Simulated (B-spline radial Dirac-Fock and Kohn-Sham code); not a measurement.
Electron momentum distribution of Db²⁷⁺: Compton profiles

System: dubnium as Db²⁷⁺, configuration [Xe] 4f14 5d10 (predicted ground configuration).

Calculated with an atomic code on a B-spline grid, using the impulse approximation on relativistic Hartree-Fock (Dirac-Fock) wave functions, averaged over the configuration. pz is in atomic units of momentum; subshell profiles are per electron, for a selection of subshells; open shells are spread over both j values by their weights.

| pz | J total | J 3s1/2 | J 4f7/2 | J 5d5/2 |
| --- | --- | --- | --- | --- |
| 0 | 4.191 | 0.0476 | 0.0373 | 0.0983 |
| 0.4 | 4.181 | 0.0475 | 0.0373 | 0.0983 |
| 0.5 | 4.175 | 0.0475 | 0.0373 | 0.0983 |
| 0.6 | 4.167 | 0.0474 | 0.0373 | 0.0983 |
| 0.8 | 4.148 | 0.0473 | 0.0373 | 0.0983 |
| 1 | 4.123 | 0.0471 | 0.0373 | 0.0983 |
| 1.2 | 4.091 | 0.0468 | 0.0373 | 0.0982 |
| 1.4 | 4.052 | 0.0466 | 0.0373 | 0.0980 |
| 1.6 | 4.005 | 0.0463 | 0.0373 | 0.0977 |
| 1.8 | 3.951 | 0.0459 | 0.0373 | 0.0971 |
| 2 | 3.888 | 0.0455 | 0.0373 | 0.0962 |
| 2.5 | 3.695 | 0.0444 | 0.0373 | 0.0921 |
| 3 | 3.456 | 0.0431 | 0.0373 | 0.0846 |
| 4 | 2.910 | 0.0399 | 0.0372 | 0.0607 |
| 5 | 2.414 | 0.0361 | 0.0369 | 0.0346 |
| 7 | 1.803 | 0.0279 | 0.0347 | 0.00890 |
| 10 | 1.256 | 0.0164 | 0.0267 | 0.00647 |
| 15 | 0.6516 | 0.00588 | 0.0117 | 0.00174 |
| 20 | 0.3805 | 0.00366 | 0.00405 | 0.000559 |
| 30 | 0.1604 | 0.00308 | 0.000446 | 0.000405 |
| 40 | 0.07968 | 0.00139 | 5.76e-05 | 0.000149 |
| 60 | 0.02691 | 0.000165 | 1.84e-06 | 1.50e-05 |
| 100 | 0.006860 | 9.78e-05 | < 1e-6 | < 1e-6 |

J(0) = 4.191. The 5d5/2 subshell gives the largest part, 14 %.

Mean momentum ⟨p⟩ by subshell (a.u.): 1s1/2 148, 2s1/2 52.3, 2p1/2 67.0, 2p3/2 48.4, 3s1/2 25.1, 3p1/2 29.8, 3p3/2 24.2, 3d3/2 29.1, 3d5/2 27.6, 4s1/2 13.6, 4p1/2 15.3, 4p3/2 13.1, 4d3/2 14.8, 4d5/2 14.3, 4f5/2 15.9, 4f7/2 15.6, 5s1/2 7.47, 5p1/2 8.13, 5p3/2 7.23, 5d3/2 7.76, 5d5/2 7.52.
